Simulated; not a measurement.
The tantalum ion Ta3+, configuration [Kr] 4d10 4f14 5p6 5d2 6d2 (not the ground configuration). Calculated with a radial shooting solver on a logarithmic mesh with Libxc functionals: scalar-relativistic Kohn-Sham, r2SCAN, spin-polarised, spherical densities, finite nucleus; open shells are filled with parallel spins first (spin-orbit coupling, left out, can overturn this in heavy ions); meta-GGA in the generalised Kohn-Sham scheme; Fermi nuclear charge, rms radius 5.3507 fm.

Unscreened Slater integrals over Kohn-Sham orbitals (hartree). They are taken over the spin-up orbitals.

F0(6d,6d): 0.22898
F2(6d,6d): 0.12641
F4(6d,6d): 0.087532
F0(6d,5d): 0.28579
F2(6d,5d): 0.077627
F4(6d,5d): 0.036736
G0(6d,5d): 0.017828
G2(6d,5d): 0.023873
G4(6d,5d): 0.020078
F0(6d,4f): 0.30868
F2(6d,4f): 0.033344
F4(6d,4f): 0.014137
G1(6d,4f): 0.0098647
G3(6d,4f): 0.0096964
G5(6d,4f): 0.0078746
F0(6d,5p): 0.29490
F2(6d,5p): 0.063491
G1(6d,5p): 0.034409
G3(6d,5p): 0.024753
F0(5d,5d): 0.56092
F2(5d,5d): 0.29920
F4(5d,5d): 0.20084
F0(5d,4f): 0.70917
F2(5d,4f): 0.18328
F4(5d,4f): 0.089625
G1(5d,4f): 0.073845
G3(5d,4f): 0.065140
G5(5d,4f): 0.051001
F0(5d,5p): 0.62673
F2(5d,5p): 0.31879
G1(5d,5p): 0.38398
G3(5d,5p): 0.24001
F0(4f,4f): 1.4761
F2(4f,4f): 0.71184
F4(4f,4f): 0.44869
F6(4f,4f): 0.32340
F0(4f,5p): 0.88631
F2(4f,5p): 0.29133
G2(4f,5p): 0.13168
G4(4f,5p): 0.10605
F0(5p,5p): 0.73112
F2(5p,5p): 0.39792

Derived for the open shells (J is the average intra-shell exchange parameter used in DFT+U). 5d: Racah B = F2/49 - 5 F4/441 = 0.003829 hartree, C = 35 F4/441 = 0.01594 hartree, C/B = 4.16, F4/F2 = 0.671, J = (F2 + F4)/14 = 0.03572 hartree. 6d: Racah B = F2/49 - 5 F4/441 = 0.001587 hartree, C = 35 F4/441 = 0.006947 hartree, C/B = 4.38, F4/F2 = 0.692, J = (F2 + F4)/14 = 0.01528 hartree.

The run behind this took 0.3 s of wall time on one thread (processor not recorded).
